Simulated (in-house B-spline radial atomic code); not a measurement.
Ionisation energies along the 70-electron series, configuration [Xe] 4f14 5d2, as differences of self-consistent energies. Dirac energy differences include first-order Breit, QED and recoil terms. NIST's values go from ground level to ground level; the uncertainty of those that are theory runs from under 0.1 % in few-electron ions to several per cent in heavy many-electron ones. Computed with a B-spline radial code for spherical atoms: Dirac-Hartree-Fock, average of the configuration, finite nuclei.

For ions that NIST doesn't list, the configuration is carried over from the isoelectronic series.

```csv
ion,configuration after,ionisation energy (eV),IE/(q+1)² (eV),Breit and QED recoil part (eV),tabulated value (eV),tabulated kind,computed minus tabulated (eV)
Lr33+,[Xe] 4f14 5d1,1045.2,0.90415,-0.5938,1061,tabulated theory,-15.8
Rf34+,[Xe] 4f14 5d1,1097.2,0.89571,-0.63816,1114,tabulated theory,-16.8
Db35+,[Xe] 4f14 5d1,1150.5,0.8877,-0.68444,1168,tabulated theory,-17.5
Sg36+,[Xe] 4f14 5d1,?,?,?,?,tabulated theory,?
Bh37+,[Xe] 4f14 5d1,1260.3,0.87281,-0.78299,1280,tabulated theory,-19.7
Hs38+,[Xe] 4f14 5d1,1317.0,0.86588,-0.83533,1338,tabulated theory,-21.0
Mt39+,[Xe] 4f14 5d1,1374.8,0.85927,-0.88979,1397,tabulated theory,-22.2
Ds40+,[Xe] 4f14 5d1,1433.8,0.85295,-0.94638,1457,tabulated theory,-23.2
Rg41+,[Xe] 4f14 5d1,1493.9,0.84691,-1.0051,-,-,-
Cn42+,[Xe] 4f14 5d1,1555.2,0.84112,-1.0661,-,-,-
Fl44+,[Xe] 4f14 5d1,1681.3,0.83026,-1.1946,-,-,-
Mc45+,[Xe] 4f14 5d1,?,?,?,-,-,-
Lv46+,[Xe] 4f14 5d1,1811.9,0.82025,-1.3322,-,-,-
Ts47+,[Xe] 4f14 5d1,?,?,?,-,-,-
Og48+,[Xe] 4f14 5d1,1947.2,0.81101,-1.4792,-,-,-
```

Task: Fill in the row of Sg36+.

Result: ionisation energy (eV): 1204.8; IE/(q+1)² (eV): 0.88007; Breit and QED recoil part (eV): -0.73271; tabulated value (eV): 1223; computed minus tabulated (eV): -18.2.

Task: Fill in the row of Mc45+.

Result: ionisation energy (eV): 1746.0; IE/(q+1)² (eV): 0.82515; Breit and QED recoil part (eV): -1.2622.

Task: Fill in the row of Ts47+.

Result: ionisation energy (eV): 1879.0; IE/(q+1)² (eV): 0.81554; Breit and QED recoil part (eV): -1.4045.

Where a p, d or f electron is removed, the computed value is a mean over both j, so it misses the tabulated one by a part of the spin-orbit splitting; averaging over terms and missing correlation add to the gap, relatively most at low charge.

Run times: 30 timed runs behind this took 0.74 to 1.9 s of wall time each (median 1.2 s), on one thread (processor not recorded).
